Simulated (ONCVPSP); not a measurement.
# Building the ONCV potential for dysprosium (Dy) (LDA (Perdew-Zunger), scalar-relativistic).

ONCVPSP 4.0.1 input, shortened (lines: element, Z, core and valence counts, functional; n l f; lmax; l rc ep ncon nbas qcut; lloc lpopt rc5 dvloc0; l nproj debl; icmod fcfact rcfact), LDA (Perdew-Zunger), scalar-relativistic:

```
  Dy 66.00    8    6        3      upf
    1    0    2.00
    2    0    2.00
    2    1    6.00
    3    0    2.00
    3    1    6.00
    3    2   10.00
    4    0    2.00
    4    1    6.00
    4    2   10.00
    4    3   10.00
    5    0    2.00
    5    1    6.00
    6    0    1.75
    6    1    0.25
    3
    0    1.95    0.00    4    7    5.30
    1    2.90    0.00    4    7    4.70
    2    0.55    0.00    4    7   17.30
    3    0.80    0.00    4    9   21.40
    4    2    0.50    0.00
    0    3    0.50
    1    2    2.60
    2    1    0.50
    3    1    3.90
    1    0.30    0.00
```

All-electron outer shells of the reference configuration (LDA (Perdew-Zunger), scalar-relativistic, ld1.x):

```tsv
shell	level (eV)	outermost node (bohr)	outermost maximum (bohr)
4p	-291.37	0.28	0.51
4d	-153.24	0.26	0.53
5s	-49.45	0.63	1.16
5p	-25.86	0.67	1.33
6s	-4.13	1.57	3.40
4f	-3.70	–	0.54
6p	-1.40	1.92	4.76
```

**Question.** Does the generator finish with these settings?

**Answer.** No. ONCVPSP 4.0.1 stopped with "sratom123: lschfb convergence ERROR n,l,iter= 4 3 4": the all-electron bound-state solver failed for one shell.

Run time: the ONCVPSP run behind this lasted 0.14 s of wall time on one thread (processor not recorded).
